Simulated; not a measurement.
CH₄BrInO, SMILES `[CH3][In]([OH])[Br]`. The species carries charge 0 and has multiplicity 1. In: def2 effective core potential.

Z-matrix (Å, degrees):
```
C
In 1 2.123
H 1 1.090 2 109.2
H 1 1.090 2 109.1 3 -119.2
H 1 1.088 2 109.4 3 120.6
O 2 1.976 1 125.9 3 55.1
Br 2 2.486 1 124.1 3 -125.0
H 6 0.961 2 111.8 1 180.0
```

Problem. List the harmonic frequencies (cm⁻¹, unscaled) at PBE0-D4/def2-TZVP. (Best estimate.)

Solution. The calculation gave: 34i, 86, 114, 117, 241, 360, 522, 611, 730, 750, 825, 1199, 1447, 1449, 3076, 3172, 3187, 3883.

Wall-clock time of a run on this molecule: PBE0-D4/def2-TZVP vibrational analysis, 92 s. It ran on one NVIDIA H100 GPU, with 2 threads of AMD EPYC 7R13. Shared host and GPU; development build.
